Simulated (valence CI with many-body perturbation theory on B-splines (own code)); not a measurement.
## Cf85+: electric-dipole lines

Level of theory: valence CI with perturbative core correlation (CI+MBPT): three valence electrons over a frozen Dirac-Fock core [Ne], radial functions for each j: 11 s, 11 p, 9 d, 7 f, 5 g, 2 h, 1 i, with the one-electron correlation potential Σ1, the two-electron term Σ2, the three-electron term Σ3, Breit, model QED; selected CI, second order for the rest (own B-spline code, finite nucleus).

No measured spectrum was set against this ion. As an estimate, large intervals hold to a few tenths of a per cent, small ones and those within an open d or f shell to about a per cent.

Lines 201 to 250 of 274 in falling wavelength, among levels below 34350 × 10³ cm⁻¹, chosen from the strongest by gf and those to the six lowest levels. Wavelengths and rates use the calculated energies. Electric multipoles are in the length gauge, E1 and E2 with the static RPA response of the core. Weak lines are less certain than strong ones. Lines between different terms over intervals too small for the method are left out, as are lines whose strength nearly cancels. The highest levels of a list are the least certain.

Levels are named by their leading jj configuration (3d3/2^4 stands for four electrons in 3d with j = 3/2), which in mixed levels can hold well under half, so a name can repeat and another be missing. Letters in brackets count levels of one name in rising energy.

| λ vac (nm) | Upper | Lower | A (s⁻¹) | S (a.u.) with core polarisation | S without |
| --- | --- | --- | --- | --- | --- |
| 0.6867 | (3s 3d3/2^2) J=1/2 | (3s 3p1/2 3d3/2) J=1/2 | 3.68e+13 | 1.18e-02 | 1.19e-02 |
| 0.6848 | (3s 3p3/2 3d3/2) J=5/2 [c] | (3s 3p1/2 3p3/2) J=3/2 [b] | 5.75e+12 | 5.46e-03 | 5.53e-03 |
| 0.6822 | (3s 3p3/2 3d3/2) J=3/2 [b] | (3s 3p1/2 3p3/2) J=5/2 | 7.28e+08 | 4.56e-07 | 4.55e-07 |
| 0.6807 | (3s 3d3/2^2) J=5/2 | (3s 3p1/2 3d3/2) J=5/2 | 2.21e+13 | 2.06e-02 | 2.09e-02 |
| 0.6804 | (3s 3d3/2^2) J=5/2 | (3p1/2^2 3p3/2) J=3/2 | 1.66e+12 | 1.54e-03 | 1.56e-03 |
| 0.6801 | (3s 3p3/2 3d3/2) J=1/2 [b] | (3s 3p1/2 3p3/2) J=3/2 [b] | 2.69e+11 | 8.36e-05 | 8.47e-05 |
| 0.6800 | (3s 3d3/2 3d5/2) J=5/2 [b] | (3s 3p1/2 3d5/2) J=5/2 [a] | 3.96e+12 | 3.68e-03 | 3.73e-03 |
| 0.6773 | (3p1/2 3p3/2 3d3/2) J=3/2 [b] | (3s 3p1/2 3d3/2) J=3/2 [a] | 5.74e+12 | 3.52e-03 | 3.56e-03 |
| 0.6766 | (3s 3p3/2 3d3/2) J=5/2 [c] | (3s 3p1/2 3p3/2) J=5/2 | 8.50e+12 | 7.80e-03 | 7.89e-03 |
| 0.6721 | (3s 3p3/2 3d3/2) J=3/2 [b] | (3s 3p1/2 3p3/2) J=3/2 [a] | 1.36e+12 | 8.17e-04 | 8.27e-04 |
| 0.6698 | (3s 3d3/2^2) J=5/2 | (3s 3p1/2 3d3/2) J=3/2 [a] | 1.11e+12 | 9.89e-04 | 1.00e-03 |
| 0.6666 | (3s 3p3/2 3d3/2) J=5/2 [c] | (3s 3p1/2 3p3/2) J=3/2 [a] | 4.62e+11 | 4.06e-04 | 4.10e-04 |
| 0.6622 | (3s 3p3/2 3d3/2) J=1/2 [b] | (3s 3p1/2 3p3/2) J=3/2 [a] | 4.06e+10 | 1.16e-05 | 1.18e-05 |
| 0.6080 | (3s 3p3/2 3d5/2) J=5/2 [a] | (3s 3p1/2 3p3/2) J=3/2 [b] | 1.56e+11 | 1.04e-04 | 1.05e-04 |
| 0.6027 | (3s 3p3/2 3d5/2) J=3/2 [a] | (3s 3p1/2 3p3/2) J=3/2 [b] | 3.04e+11 | 1.31e-04 | 1.33e-04 |
| 0.6015 | (3s 3p3/2 3d5/2) J=5/2 [a] | (3s 3p1/2 3p3/2) J=5/2 | 4.10e+11 | 2.65e-04 | 2.68e-04 |
| 0.5985 | (3s 3p3/2 3d5/2) J=7/2 [a] | (3s 3p1/2 3p3/2) J=5/2 | 2.58e+11 | 2.19e-04 | 2.21e-04 |
| 0.5964 | (3s 3p3/2 3d5/2) J=3/2 [a] | (3s 3p1/2 3p3/2) J=5/2 | 4.24e+09 | 1.77e-06 | 1.80e-06 |
| 0.5958 | (3s 3p1/2 3d5/2) J=3/2 | (3s 3p1/2^2) J=1/2 | 1.06e+12 | 4.43e-04 | 4.49e-04 |
| 0.5937 | (3s 3p3/2 3d5/2) J=5/2 [a] | (3s 3p1/2 3p3/2) J=3/2 [a] | 4.23e+09 | 2.62e-06 | 2.65e-06 |
| 0.5933 | (3s 3p3/2 3d5/2) J=1/2 | (3s 3p1/2 3p3/2) J=3/2 [b] | 2.81e+11 | 5.79e-05 | 5.85e-05 |
| 0.5899 | (3s 3p3/2 3d5/2) J=7/2 [b] | (3s 3p1/2 3p3/2) J=5/2 | 2.74e+11 | 2.22e-04 | 2.24e-04 |
| 0.5886 | (3s 3p3/2 3d5/2) J=3/2 [a] | (3s 3p1/2 3p3/2) J=3/2 [a] | 1.58e+11 | 6.36e-05 | 6.44e-05 |
| 0.5885 | (3s 3p3/2 3d5/2) J=3/2 [b] | (3s 3p1/2 3p3/2) J=3/2 [b] | 2.25e+08 | 9.06e-08 | 9.15e-08 |
| 0.5878 | (3s 3p3/2 3d5/2) J=5/2 [b] | (3s 3p1/2 3p3/2) J=3/2 [b] | 2.30e+11 | 1.38e-04 | 1.40e-04 |
| 0.5824 | (3s 3p3/2 3d5/2) J=3/2 [b] | (3s 3p1/2 3p3/2) J=5/2 | 2.05e+11 | 8.00e-05 | 8.09e-05 |
| 0.5818 | (3s 3p3/2 3d5/2) J=5/2 [b] | (3s 3p1/2 3p3/2) J=5/2 | 8.19e+10 | 4.77e-05 | 4.83e-05 |
| 0.5796 | (3s 3p3/2 3d5/2) J=1/2 | (3s 3p1/2 3p3/2) J=3/2 [a] | 4.48e+08 | 8.61e-08 | 8.76e-08 |
| 0.5750 | (3s 3p3/2 3d5/2) J=3/2 [b] | (3s 3p1/2 3p3/2) J=3/2 [a] | 5.58e+09 | 2.09e-06 | 2.12e-06 |
| 0.5744 | (3s 3p3/2 3d5/2) J=5/2 [b] | (3s 3p1/2 3p3/2) J=3/2 [a] | 5.51e+10 | 3.10e-05 | 3.13e-05 |
| 0.5470 | (3p1/2 3p3/2 3d3/2) J=5/2 [a] | (3s^2 3p3/2) J=3/2 | 4.13e+09 | 2.00e-06 | 2.03e-06 |
| 0.5437 | (3p1/2 3p3/2 3d3/2) J=3/2 [a] | (3s^2 3p3/2) J=3/2 | 1.35e+08 | 4.29e-08 | 4.36e-08 |
| 0.5400 | (3p1/2 3d3/2^2) J=5/2 | (3s 3p1/2 3p3/2) J=3/2 [b] | 1.74e+10 | 8.14e-06 | 8.26e-06 |
| 0.5368 | (3p1/2^2 3d3/2) J=3/2 | (3s^2 3p1/2) J=1/2 | 6.71e+09 | 2.05e-06 | 2.09e-06 |
| 0.5349 | (3p1/2 3d3/2^2) J=5/2 | (3s 3p1/2 3p3/2) J=5/2 | 3.96e+09 | 1.80e-06 | 1.82e-06 |
| 0.5346 | (3s 3d3/2^2) J=3/2 | (3s^2 3p3/2) J=3/2 | 9.63e+08 | 2.91e-07 | 2.98e-07 |
| 0.5336 | (3p1/2 3p3/2 3d3/2) J=5/2 [b] | (3s^2 3p3/2) J=3/2 | 1.66e+10 | 7.49e-06 | 7.61e-06 |
| 0.5323 | (3p1/2 3p3/2 3d3/2) J=1/2 [b] | (3s^2 3p3/2) J=3/2 | 1.86e+09 | 2.77e-07 | 2.85e-07 |
| 0.5287 | (3p1/2 3d3/2^2) J=5/2 | (3s 3p1/2 3p3/2) J=3/2 [a] | 2.18e+09 | 9.53e-07 | 9.66e-07 |
| 0.5269 | (3p1/2 3p3/2 3d3/2) J=3/2 [b] | (3s^2 3p3/2) J=3/2 | 2.84e+09 | 8.20e-07 | 8.34e-07 |
| 0.5251 | (3p1/2 3d3/2^2) J=1/2 | (3s 3p1/2 3p3/2) J=3/2 [b] | 1.05e+09 | 1.49e-07 | 1.55e-07 |
| 0.5248 | (3p1/2 3d3/2^2) J=3/2 | (3s 3p1/2 3p3/2) J=3/2 [b] | 9.03e+09 | 2.58e-06 | 2.62e-06 |
| 0.5224 | (3s 3d3/2^2) J=5/2 | (3s^2 3p3/2) J=3/2 | 1.14e+10 | 4.82e-06 | 4.87e-06 |
| 0.5200 | (3p1/2 3d3/2^2) J=3/2 | (3s 3p1/2 3p3/2) J=5/2 | 3.67e+08 | 1.02e-07 | 1.03e-07 |
| 0.5141 | (3p1/2 3d3/2^2) J=3/2 | (3s 3p1/2 3p3/2) J=3/2 [a] | 9.21e+08 | 2.47e-07 | 2.49e-07 |
| 0.4769 | (3p1/2 3p3/2 3d5/2) J=5/2 [a] | (3s^2 3p3/2) J=3/2 | 1.63e+08 | 5.23e-08 | 5.31e-08 |
| 0.4732 | (3p1/2 3p3/2 3d5/2) J=5/2 [b] | (3s^2 3p3/2) J=3/2 | 8.47e+07 | 2.66e-08 | 2.68e-08 |
| 0.4710 | (3p1/2 3p3/2 3d5/2) J=1/2 | (3s^2 3p3/2) J=3/2 | 1.18e+09 | 1.22e-07 | 1.23e-07 |
| 0.4705 | (3s 3d3/2 3d5/2) J=5/2 [a] | (3s^2 3p3/2) J=3/2 | 5.74e+08 | 1.77e-07 | 1.80e-07 |
| 0.4636 | (3s 3d3/2 3d5/2) J=5/2 [b] | (3s^2 3p3/2) J=3/2 | 2.25e+09 | 6.65e-07 | 6.74e-07 |

Cost: the run behind this needed 94 s (wall time) on one thread of Arm Neoverse V1. The host was shared with other jobs.
